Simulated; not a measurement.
Compare A (`N[Si](O)(F)CF`) with its isomer B (`N[SiH](F)OCF`).

Calculated with an electronic-structure code (gas phase, PBE0-D4/def2-TZVP geometries, no zero-point term in ΔE). CCSD(T)/CBS adds triple-zeta CCSD(T) − MP2 to the extrapolated MP2 energy (def2 sets, frozen cores). Functionals use def2-TZVPP. Each species was taken in one conformer, which may not be the lowest.

(1) Which is lower in electronic energy at CCSD(T)/CBS, and by how much? (Estimate.)

(2) Give E(B) − E(A) in kJ/mol with PBE-D4, HF/def2-TZVPP, CCSD(T)/def2-TZVPP, PBE0-D4, MP2/def2-TZVPP, CCSD/def2-TZVPP, B2PLYP. (An estimate is asked.)

Largest T1 diagnostic: 0.011.

## Answers

(1) The program gave: A, by 38.9 kJ/mol.

(2) The calculation gave: PBE-D4 38.3, HF/def2-TZVPP 20.7, CCSD(T)/def2-TZVPP 34.3, PBE0-D4 37.2, MP2/def2-TZVPP 36.7, CCSD/def2-TZVPP 33.7, B2PLYP 33.7. None reverses the order clearly.

In def2-TZVPP, CCSD(T) changes the Hartree–Fock value by +13.6 kJ/mol (the triples alone add +0.6 kJ/mol) and MP2 changes it by +16.0 kJ/mol.

Wall-clock times of runs on species here (11 atoms): PBE-D4/def2-TZVPP single point (2 runs), 1.8 to 2.6 s each; CCSD(T)/def2-TZVPP single point (2 runs), 2.2 to 5.3 min each. They ran on 4 threads of Arm Neoverse V2 or Intel Xeon Platinum 8488C. The hosts were shared with other jobs. The program was a development build.
